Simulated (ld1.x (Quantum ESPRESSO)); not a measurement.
# Logarithmic derivatives: barium (Ba), TM semilocal

ld1.x (Quantum ESPRESSO) 7.5 input, shortened:

```
&input
   title='Ba', zed=56., rel=1, dft='PBE', iswitch=3,
   config='[Xe] 4f-2 5d0 6s2 6p0'
 /
 &inputp
   pseudotype=1, tm=.true., lloc=3,
   nlcc=.true., new_core_ps=.true., rcore=2.15
 /
4
6S  1  0   2.00   0.00  3.90  3.90  0.0
5P  2  1   6.00   0.00  2.50  2.50  0.0
5D  3  2   0.00   0.00  3.90  3.90  0.0
4F  4  3  -2.00   0.50  3.70  3.70  0.0
 &test
   configts(1)='5p6 5d0 6s2 6p0'
 /
```

The phase is arctan(r·u′/u) with u = r·R(r), unwrapped; energies in Ry, scanned from -3 to 5 Ry. A pole is an energy at which the radial function vanishes at the test radius. The pseudo phase is shifted by a multiple of π to meet the all-electron one at the reference energy, and phase errors are pseudo minus all-electron; the curves can meet again beyond the range given. Levels narrower than the energy grid can be missing from the lists of poles.

```tsv
channel	radius (bohr)	reference energy (Ry)	poles, all-electron	poles, pseudo	unbroken range about the reference energy with phases within 0.05 rad	phase error 1 Ry above the reference energy (rad)
s	4.24	-0.24	-2.46, 0.69, 4.32	0.61, 2.60	-2.4 to 0.9	-0.032
p	4.24	-1.38	-1.35, 1.35	-1.35, 1.24, 4.49	below 0.0	-0.006
d	4.24	-0.15	0.12, 2.62	0.12, 2.61	below 1.1	+0.014
f	4.24	0.50	0.18, 1.76, 4.55	0.65, 3.36	0.4 to 0.5	-2.502
```

Phases in the p channel:

| E (Ry) | all-electron | pseudo |
| --- | --- | --- |
| -3.00 | 1.424 | 1.424 |
| -2.52 | 1.408 | 1.407 |
| -2.04 | 1.382 | 1.381 |
| -1.56 | 1.303 | 1.303 |
| -1.08 | -1.782 | -1.783 |
| -0.60 | -1.897 | -1.899 |
| -0.12 | -2.234 | -2.257 |
| 0.36 | -4.034 | -4.111 |
| 0.84 | -4.572 | -4.597 |
| 1.32 | -4.707 | -4.730 |
| 1.80 | -4.791 | -4.828 |
| 2.28 | -4.895 | -5.007 |
| 2.76 | -5.199 | -6.474 |
| 3.24 | -7.167 | -7.618 |
| 3.72 | -7.657 | -7.764 |
| 4.20 | -7.765 | -7.826 |
| 4.68 | -7.818 | -7.870 |

Time and hardware: the run behind this took 2.2 s of wall time on one thread (processor not recorded).
